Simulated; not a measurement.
Results of a calculation; reference values are marked as such.
Spin polarisation of the 5f7 shell in Am+. Start: [Rn] 5f(up 3.5, down 3.5) 7s(up 0.5, down 0.5); electrons of 5f are moved from spin down to spin up, other shells keep equal spins. Code: a radial shooting solver on a logarithmic mesh with Libxc functionals. Model: scalar-relativistic Kohn-Sham, BLYP, spin-polarised, spherical densities, finite nucleus; Fermi nuclear charge, rms radius of each element as measured or else 0.836 A^(1/3) + 0.57 fm.

| moment (Bohr magnetons) | E - E(0) (eV) | e(5f up) (eV) | e(5f down) (eV) | 7s down minus up (eV) | 6p down minus up (eV) |
|---|---|---|---|---|---|
| 0 | 0.000 | -8.630 | -8.630 | 0.000 | 0.000 |
| 1 | -0.128 | -8.875 | -8.362 | 0.066 | 0.379 |
| 2 | -0.513 | -9.095 | -8.070 | 0.133 | 0.757 |
| 3 | -1.153 | -9.287 | -7.755 | 0.199 | 1.133 |
| 4 | -2.045 | -9.451 | -7.417 | 0.267 | 1.506 |
| 5 | -3.187 | -9.584 | -7.056 | 0.335 | 1.875 |
| 6 | -4.573 | -9.682 | -6.670 | 0.404 | 2.240 |
| 7 | -6.198 | -9.740 | -6.257 | 0.475 | 2.599 |

At moment 7 the spin-polarisation energy is -6.198 eV and the 5f exchange splitting 3.483 eV, that is 0.498 eV per Bohr magneton; E = -I m^2/4 would give I = 0.506 eV.

Timing: 8 timed runs behind this needed 0.33 to 0.34 s of wall time each (median 0.34 s), on one thread (processor not recorded).
